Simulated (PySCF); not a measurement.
Two species compared at the same levels of theory.

First species: C3H8BFO.
SMILES: `BO[C@H](C)CF`

Second species: C3H7BrGeSi.
SMILES: `C[Si@H](Br)C#[C][GeH3]`

Levels: CAM-B3LYP/def2-SVPD for dipole moment, HOMO energy, LUMO energy, HOMO–LUMO gap, static isotropic polarisability and electronic spatial extent ⟨r²⟩ about the centre of nuclear charge; TDDFT CAM-B3LYP/def2-SVPD for lowest singlet excitation; PBE0-D3(BJ)/def2-SVP for rotational constant A and rotational constant C. Geometries: PBE0-D3(BJ)/def2-SVP. Each species is one conformer at its optimised geometry, gas phase, non-relativistic unless stated. Electronic properties by PySCF.

The conformers computed, where there is a choice (atom-mapped SMILES and torsion angles):
- `[BH2:1][O:2][C@H:3]([CH3:4])[CH2:5][F:6]`: B1–O2–C3–C4 -115°, O2–C3–C5–F6 -179°

| property | column X | column Y |
| --- | --- | --- |
| dipole moment | 2.13 D | 0.37 D |
| HOMO energy | -9.38 eV | -10.28 eV |
| LUMO energy | 0.12 eV | 0.43 eV |
| HOMO–LUMO gap | 9.50 eV | 10.71 eV |
| lowest singlet excitation | 5.48 eV | 6.32 eV |
| static isotropic polarisability | 115.9 au | 57.6 au |
| electronic spatial extent ⟨r²⟩ about the centre of nuclear charge | 3166 bohr² | 671 bohr² |
| rotational constant A | 2.428 GHz | 6.449 GHz |
| rotational constant C | 0.289 GHz | 1.816 GHz |

Question: Which column belongs to which species?

Answer: Column X is the second species and column Y the first. The first has 14 atoms and 48 electrons, the second 13 and 106.

Question: How does each property change from the first species to the second?

Answer: dipole moment +1.76 D; HOMO energy +0.90 eV; LUMO energy -0.31 eV; HOMO–LUMO gap -1.21 eV; lowest singlet excitation -0.84 eV; static isotropic polarisability +58.3 au; electronic spatial extent ⟨r²⟩ about the centre of nuclear charge +2495 bohr²; rotational constant A -4.021 GHz; rotational constant C -1.527 GHz.

On the first: In wavenumbers S1 is 51000 cm⁻¹ (1 eV = 8065.54 cm⁻¹). The dipole equals about 1.2 × 10⁻³⁰ C·m (1 D = 3.33564 × 10⁻³⁰ C·m).

On the second: S1 lies 4.02 eV below the HOMO–LUMO gap; its leading configuration is HOMO−1→LUMO, weight 0.49. No computed singlet falls in the visible range (750 to 380 nm, 1.65 to 3.26 eV); S1 lies 2.22 eV above its blue end. Relativistic effects, spin–orbit coupling among them, are left out although an element past zinc is present.

Wall-clock times with 13 to 14 atoms in the input: PBE0-D3(BJ)/def2-SVP geometry optimisation (2 runs), 1.8 min each; TDDFT CAM-B3LYP/def2-SVPD (2 runs), 64 s to 6 min each. They ran on one thread (processor not recorded). The times give a sense of scale, and aren't a controlled comparison.
